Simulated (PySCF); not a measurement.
Ga(H)2(Cl)(SH2) (ClGaH4S), SMILES S.[Cl][GaH2] (of its parts, which are bonded in the computed structure), neutral, multiplicity 1.

Geometry optimised at PBE-D3(BJ)/def2-SVP.

Calculation: PySCF with IEF-PCM-PBE0/def2-SVP.

The values are the electrostatic part of the solvation free energy, E(continuum) − E(gas) at the gas-phase geometry, in a cavity of scaled van der Waals radii (PySCF's table); cavitation and dispersion terms are not included. A continuum can't describe solvent molecules that bind to the metal. In vacuum the orbital gap is 7.42 eV. The dipole moment in vacuum is 3.31 D.

**Question.** Estimate the values in water (ε = 78.36), acetonitrile (ε = 35.69), ethanol (ε = 24.85). (Estimate from the structure and the level; the computed values follow.)

**Answer.** 
```json
[
 {"solvent": "water", "ε": "78.36", "ΔG(elec) (kcal/mol)": "-6.9", "dipole (D)": "4.10", "gap (eV)": "8.01"},
 {"solvent": "acetonitrile", "ε": "35.69", "ΔG(elec) (kcal/mol)": "-6.8", "dipole (D)": "4.08", "gap (eV)": "8.00"},
 {"solvent": "ethanol", "ε": "24.85", "ΔG(elec) (kcal/mol)": "-6.6", "dipole (D)": "4.07", "gap (eV)": "7.99"}
]
```
